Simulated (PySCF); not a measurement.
**C₆ coefficients of unlike pairs at UHF**

Calculated with PySCF 2.14 from the dipole response of each species, C₆(A,B) = (3/π) ∫ α_A(iu) α_B(iu) du, in atomic units, from isotropic polarisabilities. For ions this is the dispersion term alone; charge-induced terms of lower order in 1/R come first.

| species | configuration | basis | relativity | α (bohr³) | C₆ (like pair) |
| --- | --- | --- | --- | --- | --- |
| Sb | [Kr] 4d10 5s2 5p3 (4S) | aug-cc-pwCVTZ-DK3 with one added diffuse shell each of s, p, d, f type (11s10p8d5f1g) | spin-free X2C | 44.30 | 491.8 |
| Co | [Ar] 3d7 4s2 (4F) | aug-cc-pVQZ (9s8p6d4f3g2h) | none | 73.79 | 682.1 |
| F⁺ | [He] 2s2 2p4 (3P) | aug-cc-pVDZ (4s3p2d) | none | 1.671 | 3.108 |
| Rn²⁺ | [Xe] 4f14 5d10 6s2 6p4 (3P) | aug-cc-pVQZ-DK3 (10s9p7d4f2g) | spin-free X2C | 15.21 | 128.1 |

(1) Estimate C₆ for Rn²⁺ with F⁺.

No spin-orbit coupling is included, so Rn²⁺, close to jj coupling, stand for model states.

The other pairs:

```csv
pair,C₆
"F⁺, Sb",31.88
"Co, Sb",552.1
"Rn²⁺, Sb",236.4
"F⁺, Co",30.52
"Rn²⁺, Co",241.0
```

## Answers

(1) The integral gives 19.01. The combination rule 2 C_A C_B / (C_A α_B/α_A + C_B α_A/α_B) gives 18.79 and the geometric mean 19.95.
